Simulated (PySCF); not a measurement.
C₆H₆, SMILES C#CC(=C)C=C. Heavy atoms are numbered as in [CH:1]#[C:2][C:3](=[CH2:4])[CH:5]=[CH2:6]. Hydrogens are named by the atom that carries them.

Coordinates come from a B3LYP-D3(BJ)/def2-SVP optimisation. The values are those of a single conformer.

All values below come from HF/def2-TZVP (PySCF).

ESP charges are fitted to the potential on shells at 1.4 to 2.0 van der Waals radii. Atomic charges (e), one atom of each kind:

| atom | Löwdin | meta-Löwdin | Mulliken | IAO | ESP fit |
|---|---|---|---|---|---|
| C1 (CH) | -0.09 | -0.21 | -0.07 | -0.24 | -0.50 |
| C2 | -0.06 | -0.03 | 0.09 | -0.03 | (withheld) |
| C3 | -0.19 | 0.02 | -0.15 | 0.01 | (withheld) |
| C4 (CH2) | -0.12 | -0.21 | -0.28 | -0.26 | (withheld) |
| C5 (CH) | -0.15 | -0.09 | -0.24 | -0.12 | -0.15 |
| C6 (CH2) | -0.17 | -0.23 | -0.25 | -0.28 | -0.49 |
| H on C1 | 0.13 | 0.17 | 0.21 | 0.20 | (withheld) |
| H on C4 | 0.13 | 0.12 | 0.15 | 0.15 | (withheld) |
| H on C5 | 0.14 | 0.11 | 0.12 | 0.13 | 0.16 |
| H on C6 | 0.12 | 0.11 | 0.14 | 0.14 | 0.21 |

Q: Some entries are withheld; supply them. (An estimate is asked for; the answer gives what the named calculation found.)

A: 
- C2, ESP fit: 0.05
- C3, ESP fit: 0.26
- C4 (CH2), ESP fit: -0.58
- H on C1, ESP fit: 0.34
- H on C4, ESP fit: 0.24

Computed Mayer and Wiberg (Löwdin basis) orders of the bonds:
| bond | Mayer | Wiberg |
|---|---|---|
| C1–C2 | 2.83 | 2.93 |
| C2–C3 | 1.04 | 1.21 |
| C3–C4 | 1.88 | 1.93 |
| C3–C5 | 1.06 | 1.18 |
| C5–C6 | 1.95 | 2.12 |
